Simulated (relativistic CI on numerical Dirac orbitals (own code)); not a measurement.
## Rf⁷⁶⁺: q coefficients and field-shift factors

Calculated at this level of theory: Dirac-Coulomb-Breit CI, KLI orbitals optimised for each configuration, derivatives by finite differences, unscaled Slater integrals, QED left out (own radial code, finite nucleus).

CI space (outside the closed core [Ne] 3s2): 3p⁶3d¹⁰, 3p⁶3d⁹4s, 3p⁶3d⁹4p, 3p⁶3d⁹4d, 3p⁵3d¹⁰4s, 3p⁶3d⁹4f, 3p⁶3d⁸4s², 3p⁵3d¹⁰4p. Levels of other configurations are missing.

With x = (α/α₀)² − 1 an excitation energy changes as ω = ω₀ + qx; K = 2q/ω₀ is the relative enhancement. Terms are leading LS components, so labels can repeat. The field-shift factor is F = δν/δ⟨r²⟩ for the transition from the lowest level.

Lowest level 3p⁶3d¹⁰ ¹S0.

```csv
Level,ω₀ (cm⁻¹),q (cm⁻¹),F (GHz/fm²)
3p⁶3d⁹4s ³D3,27957818,-1.061e+07,54100
3p⁶3d⁹4s ¹D2,27985547,-1.06e+07,54100
3p⁶3d⁹4p ³P°2,29461657,-1.015e+07,10900
3p⁶3d⁹4p ³F°3,29473472,-1.015e+07,10800
3p⁶3d⁹4s ³D1,30667016,-7.798e+06,54600
3p⁶3d⁹4s ³D2,30681653,-7.796e+06,54600
3p⁶3d⁹4p ³F°2,32164420,-7.351e+06,11300
3p⁶3d⁹4p ³D°1,32217063,-7.325e+06,11300
3p⁶3d⁹4p ³F°4,34661706,-1.984e+06,1920
3p⁶3d⁹4p ¹D°2,34673600,-2.071e+06,2810
3p⁶3d⁹4p ¹P°1,34686870,-2.091e+06,3040
3p⁶3d⁹4p ³D°3,34729047,-1.975e+06,1920
3p⁵3d¹⁰4s ³P°2,35688126,-7.213e+06,54000
3p⁵3d¹⁰4s ¹P°1,35738789,-7.168e+06,53700
3p⁶3d⁹4d ³P1,36578986,-2.344e+06,3070
3p⁶3d⁹4d ³D2,36684956,-2.1e+06,2610
3p⁶3d⁹4d ³G4,36687582,-1.786e+06,2010
3p⁶3d⁹4d ³F3,36741941,-1.776e+06,2010
3p⁵3d¹⁰4p ³D2,37222768,-6.523e+06,11100
3p⁵3d¹⁰4p ³P1,37243675,-6.26e+06,10600
3p⁶3d⁹4p ³P°0,37334708,843400,2360
3p⁶3d⁹4p ³F°3,37388137,831100,2360
3p⁶3d⁹4p ³P°1,37388480,828700,2420
```

At this charge energies of transitions that change n are usually good to better than 1 %, and those within a shell (Δn = 0) to a few per cent.

Which transition from the lowest level has the largest |K|?

3p⁶3d⁹4s ³D3 at 27957818 cm⁻¹, K = -0.759.
